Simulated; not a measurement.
Reactions of `OCCOCCO`.

Isolated molecules relaxed with PBE0-D4/def2-TZVP; ΔE leaves out vibrations. CCSD(T)/CBS adds triple-zeta CCSD(T) − MP2 to the extrapolated MP2 energy (def2 sets, frozen cores). This one scheme is used for every species, atoms too. DFT in def2-TZVPP. B3LYP here is the variant with VWN-RPA as its local correlation; programs differ in this. Open shells (•) are unrestricted, without spin–orbit coupling. Spin–orbit coupling would lower the free atoms: a little for C, O. One conformer a species, not always the lowest.

```
                                         reaction  CCSD(T)/CBS(def2) (kcal/mol)
                `OCCOCCO` + H₂ → ethanol + `OCCO`                         -21.8
      `OCCOCCO` + silanol → `OCCO[SiH3]` + `OCCO`                           1.2
                `OCCOCCO` + H₂O → `OCCO` + `OCCO`                           2.9
            `OCCOCCO` + `OBO` → `OBOCO` + `COCCO`                           7.5
`OCCOCCO` + `C#C[SiH3]` → `C#C[SiH2]CO` + `COCCO`                          -2.1
                  `OCCOCCO` → 4 C• + 10 H• + 3 O•                             ?
             `OCCOCCO` + CH₃OH → `COCO` + `COCCO`                           1.9
    `OCCOCCO` + `[SiH3]S` → `OCS[SiH3]` + `COCCO`                           4.4
                 `OCCOCCO` + H₂ → `COCCO` + CH₃OH                             ?
              `OCCOCCO` + `BO` → `BOCCO` + `OCCO`                             ?
```

(1) Fill in the missing values. (Best estimate.)

Largest T1 diagnostic: 0.014, for `BO`.

Answers

(1) Computed: `OCCOCCO` → 4 C• + 10 H• + 3 O•: +1589.4 kcal/mol; `OCCOCCO` + H₂ → `COCCO` + CH₃OH: -9.8 kcal/mol; `OCCOCCO` + `BO` → `BOCCO` + `OCCO`: +2.6 kcal/mol.

Wall-clock times of runs on species here (2 to 17 atoms): PBE0-D4/def2-TZVPP single point (18 runs), 0.05 to 13 s each on 2 to 4 threads, plus one NVIDIA H100 GPU for one of the runs; PBE0-D4/def2-TZVP vibrational analysis (10 runs), 0.15 s to 3 min each on 2 to 4 threads. They ran on various AMD EPYC, Arm Neoverse and Intel Xeon processors (where recorded). Some hosts and some GPUs were shared, so the times are rough. The program was a development build.
